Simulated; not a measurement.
All numbers were calculated with an electronic-structure code.

C2H6BN, SMILES `CC1BN1` at its PBE0-D4/def2-TZVP geometry, where that method's forces vanish. The species carries charge 0 and has multiplicity 1.

| atom | x (Å) | y (Å) | z (Å) |
| --- | --- | --- | --- |
| C1 | -0.428 | -0.799 | -0.902 |
| C2 | -0.118 | -0.235 | 0.460 |
| B3 | -0.125 | 1.293 | 0.794 |
| N4 | 1.041 | 0.653 | 0.603 |
| H5 | 0.237 | -1.629 | -1.165 |
| H6 | -1.453 | -1.180 | -0.931 |
| H7 | -0.334 | -0.035 | -1.678 |
| H8 | -0.236 | -0.961 | 1.268 |
| H9 | -0.621 | 2.342 | 1.026 |
| H10 | 2.036 | 0.551 | 0.525 |

(1) For each bond, give half the difference of the two atoms' forces along it (eV/Å; positive pushes the atoms apart) under PBE-D4, r2SCAN-D4, B3LYP-D4, ωB97M-V in def2-TZVPP. (Estimate.)

Answers

(1) The calculation gave: 
```
  bond  length (Å)  PBE-D4  r2SCAN-D4  B3LYP-D4  ωB97M-V
 C1–C2       1.507   -0.07       0.05      0.12     0.15
 C1–H5       1.096    0.11      -0.03     -0.06    -0.10
 C1–H6       1.094    0.11      -0.03     -0.07    -0.08
 C1–H7       1.093    0.11      -0.03     -0.05    -0.07
 C2–B3       1.564    0.27       0.13      0.18     0.18
 C2–N4       1.468    0.28       0.27      0.26     0.25
 C2–H8       1.092    0.05      -0.08     -0.16    -0.19
 B3–N4       1.343    0.34       0.19      0.15     0.20
 B3–H9       1.184   -0.16      -0.12     -0.18    -0.21
N4–H10       1.004    0.06      -0.10     -0.10    -0.17
```

B3LYP here is the variant with VWN-RPA as its local correlation; programs differ in this.

Wall times of runs on this molecule (10 atoms): PBE0-D4/def2-TZVPP single point, 2.8 s; PBE-D4/def2-TZVPP single point, 2.9 s; r2SCAN-D4/def2-TZVPP single point, 5.5 s; B97M-V/def2-TZVPP single point, 11 s; PBE0-D4/def2-TZVP relaxation, 19 s; PBE0-D4/def2-TZVP vibrational analysis, 2.2 min. They ran on 2 threads of Arm Neoverse V1. The hosts were shared, so the times are rough. The program was a development build.
